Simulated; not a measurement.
Question: The mean radii <r> (bohr) of the occupied orbitals of an atom or ion are listed with their occupations. Calculated with a radial shooting solver on a logarithmic mesh with Libxc functionals: scalar-relativistic Kohn-Sham, PBE, spin-polarised, spherical densities, point nucleus.

orbital  occ.      <r>
1s up       1  0.01528
1s down     1  0.01528
2s up       1  0.06428
2s down     1  0.06428
2p up       3  0.05883
2p down     3  0.05883
3s up       1   0.1659
3s down     1   0.1659
3p up       3   0.1685
3p down     3   0.1685
3d up       5   0.1528
3d down     5   0.1528
4s up       1   0.3632
4s down     1   0.3632
4p up       3   0.3884
4p down     3   0.3884
4d up       5   0.4064
4d down     5   0.4064
4f up       7   0.4177
4f down     7   0.4177
5s up       1   0.7884
5s down     1   0.7884
5p up       3   0.8951
5p down     3   0.8942
5d up       5    1.122
5d down     5    1.113
6s up       1    1.892
6s down     1    1.874
6p up       3    2.343

Name the element and its charge. Open shells, if any, are filled with parallel spins first.

Answer: Z = 85, astatine, charge +2: At2+ in [Hg] 6p3. The 1s radius gives Z: for a bare nucleus <r> = (2 gamma + 1)/(2Z) with gamma = sqrt(1 - (Z/c)^2), 0.01511 bohr for Z = 85, and screening makes it slightly larger (0.01528 here). The occupations add up to 83, and the charge is Z minus that.

Time and hardware: the calculation behind this took 0.35 s (wall time) on one thread (processor not recorded).
